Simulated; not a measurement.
**Ligand exchange: C2H8InN + KOH → C2H7InO + KNH2**

Species: C2H8InN `C[CH2][InH][NH2]`, singlet; KOH `[OH][K]`, singlet; C2H7InO `C[CH2][InH][OH]`, singlet; KNH2 `[NH2][K]`, singlet. The partners trade NH2 for OH: In–NH2 and K–OH bonds give way to In–OH and K–NH2.

Shapes, held fixed at every level: PBE0-D4/def2-TZVP. Flexible molecules stand in one conformer, not always the lowest. Programs: an electronic-structure code. The zero-point and thermal change to 298 K, harmonic and unscaled (PBE0-D4/def2-TZVP), is -3.9 kJ/mol.

```tsv
level	kind	ΔH(298 K) (kJ/mol)	less CCSD(T)/def2-TZVPP
HF/def2-SVP	Hartree–Fock	+64.2	+5.0
r2SCAN-D4/def2-TZVPP	meta-GGA	+60.1	+0.9
B3LYP-D4/def2-TZVPP	global hybrid	+60.9	+1.7
wB97X-V/def2-TZVPP	range-separated hybrid	+63.3	+4.1
B2PLYP/def2-TZVPP	double hybrid	+59.6	+0.4
MP2/def2-TZVPP	perturbation theory	+63.6	+4.4
CCSD/def2-TZVPP	coupled cluster or CI	+60.6	+1.4
CCSD(T)/def2-TZVPP	coupled cluster or CI	+59.2	0.0
```

The highest level, CCSD(T)/def2-TZVPP, gives ΔH(298 K) = +59.2 kJ/mol; the levels span +59.2 to +64.2. The column of differences is taken from that level and isn't an error. No measured value is set beside it here. For atoms past krypton def2 sets carry core potentials with scalar relativity. Outer-core shells of In, K are correlated, in sets that cover them unevenly.

Time and hardware: 28 timed runs behind this (inputs of 3 to 12 atoms) took 0.45 to 89 s of wall time each (median 3.2 s), on 2 to 4 threads of Intel Xeon Platinum 8559C or Intel Xeon Platinum 8581C (where recorded). Some hosts were shared, so the times are rough. The program was a development build.
